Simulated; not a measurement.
Correlation energies from several functionals, in hartree. Species: Ac2+ [Rn] 7s1; Ar3+ [Ne] 3s2 3p3; Li [He] 2s1; Kr [Kr]; Hs+ [Rn] 5f14 6d5 7s2. Calculated with a radial shooting solver on a logarithmic mesh with Libxc functionals: non-relativistic Kohn-Sham, LDA (Slater exchange, Perdew-Wang correlation), spin-polarised, spherical densities, point nucleus. Every spin shell is full or empty, so the densities are truly spherical. Functionals are evaluated on that one density, not self-consistently.

\begin{tabular}{lrrrrr}
functional & Ac2+ & Ar3+ & Li & Kr & Hs+ \\ \hline
PW92 & -9.2126 & -1.2297 & -0.15016 & -3.2683 & -11.620 \\
VWN5 & -9.2490 & -1.2361 & -0.15083 & -3.2829 & -11.665 \\
Chachiyo & -9.1164 & -1.2054 & -0.14699 & -3.2207 & -11.502 \\
PBEsol & -6.0815 & -0.66341 & -0.064210 & -2.0131 & -7.8105 \\
P86 & -6.1146 & -0.64493 & -0.052176 & -2.0046 & -7.8567 \\
PW91 & -5.8334 & -0.62542 & -0.056852 & -1.9101 & -7.5081 \\
OP (B88) & -4.6692 & -0.59362 & -0.061758 & -1.6891 & -5.8529 \\
TPSS & -5.4325 & -0.56981 & -0.048941 & -1.7660 & -7.0165 \\
SCAN & -5.4782 & -0.56442 & -0.045990 & -1.7599 & -7.0953 \\
Tao-Mo & -5.3202 & -0.51772 & -0.034351 & -1.6838 & -6.8988 \\
\end{tabular}

Time and hardware: 5 timed runs behind this took 0.08 to 0.38 s of wall time each (median 0.2 s), on one thread (processor not recorded).
